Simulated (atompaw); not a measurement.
## lithium (Li) PAW (atompaw): all-electron and pseudo phase curves

```
Element                 : lithium (Li)
Generator               : atompaw 4.2.0.5
Type                    : PAW
Functional              : PBE
Relativity              : scalar-relativistic
Frozen core             : none
Valence charge          : 3
Reference configuration : 1s2 2s0 2p1
Partial waves           : 1s (bound): rc 0.65 bohr; 2s (bound, empty): rc 0.95 bohr; 2p (bound): rc 3.00 bohr; 2p channel at 0.6 Ry: rc 3.00 bohr
Local potential         : troulliermartins scheme with l = 2 at 0.5 Ry, radius 2.05 bohr
Core correction         : none
Augmentation charge     : besselshape compensation charge, radius 2.50 bohr; PAW radius 3.00 bohr; waves and projectors: custom polynom gramschmidtortho
```

The phase is arctan(r·u′/u) with u = r·R(r), unwrapped; energies in Ry, scanned from -6 to 5 Ry. A pole is an energy at which the radial function vanishes at the test radius. The pseudo phase is shifted by a multiple of π to meet the all-electron one at the reference energy, and phase errors are pseudo minus all-electron; the curves can meet again beyond the range given. Levels narrower than the energy grid can be missing from the lists of poles.

```csv
channel,radius (bohr),reference energy (Ry),"poles, all-electron","poles, pseudo",unbroken range about the reference energy with phases within 0.05 rad,phase error 1 Ry above the reference energy (rad)
s,3.00,-0.25,"-3.94, 0.93","-3.94, 0.93",the whole range,+0.000
p,3.00,-0.11,"0.86, 4.61","0.86, 4.81",below 2.4,+0.000
```

Phases in the p channel:

```json
{"E (Ry)": "-6.00", "all-electron": "1.432", "pseudo": "1.432"}
{"E (Ry)": "-5.52", "all-electron": "1.426", "pseudo": "1.426"}
{"E (Ry)": "-5.04", "all-electron": "1.419", "pseudo": "1.419"}
{"E (Ry)": "-4.56", "all-electron": "1.411", "pseudo": "1.411"}
{"E (Ry)": "-4.08", "all-electron": "1.401", "pseudo": "1.401"}
{"E (Ry)": "-3.60", "all-electron": "1.389", "pseudo": "1.390"}
{"E (Ry)": "-3.12", "all-electron": "1.375", "pseudo": "1.375"}
{"E (Ry)": "-2.64", "all-electron": "1.357", "pseudo": "1.357"}
{"E (Ry)": "-2.16", "all-electron": "1.332", "pseudo": "1.332"}
{"E (Ry)": "-1.68", "all-electron": "1.295", "pseudo": "1.295"}
{"E (Ry)": "-1.20", "all-electron": "1.236", "pseudo": "1.236"}
{"E (Ry)": "-0.72", "all-electron": "1.113", "pseudo": "1.113"}
{"E (Ry)": "-0.24", "all-electron": "0.689", "pseudo": "0.689"}
{"E (Ry)": "0.24", "all-electron": "-0.983", "pseudo": "-0.983"}
{"E (Ry)": "0.72", "all-electron": "-1.508", "pseudo": "-1.508"}
{"E (Ry)": "1.20", "all-electron": "-1.688", "pseudo": "-1.688"}
{"E (Ry)": "1.68", "all-electron": "-1.867", "pseudo": "-1.865"}
{"E (Ry)": "2.16", "all-electron": "-2.333", "pseudo": "-2.316"}
{"E (Ry)": "2.64", "all-electron": "-3.897", "pseudo": "-3.848"}
{"E (Ry)": "3.12", "all-electron": "-4.427", "pseudo": "-4.407"}
{"E (Ry)": "3.60", "all-electron": "-4.579", "pseudo": "-4.564"}
{"E (Ry)": "4.08", "all-electron": "-4.655", "pseudo": "-4.641"}
{"E (Ry)": "4.56", "all-electron": "-4.707", "pseudo": "-4.691"}
```

The atompaw run behind this took 2.1 s on one thread (processor not recorded).
